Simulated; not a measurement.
Ho, configuration [Kr] 4d10 4f11 5s2 5p4 6s2 5d2 (not the ground configuration). Calculated with a radial shooting solver on a logarithmic mesh with Libxc functionals: non-relativistic Kohn-Sham, TPSS, spin-polarised, spherical densities, point nucleus; open shells are filled with parallel spins first (spin-orbit coupling, left out, can overturn this in heavy ions); meta-GGA in the generalised Kohn-Sham scheme; relativity is left out, which matters for an element this heavy.

X-ray form factor f0, the Fourier transform of the density (f0(0) = 67):

sin(theta)/lambda (1/angstrom),f0 (electrons)
0.05,65.588
0.1,62.432
0.15,58.948
0.2,55.536
0.25,52.191
0.3,48.940
0.4,42.978
0.5,37.878
0.6,33.524
0.8,26.579
1,21.688
1.25,17.855
1.5,15.469
2,11.908

Timing: the calculation behind this needed 0.41 s of wall time on one thread (processor not recorded).
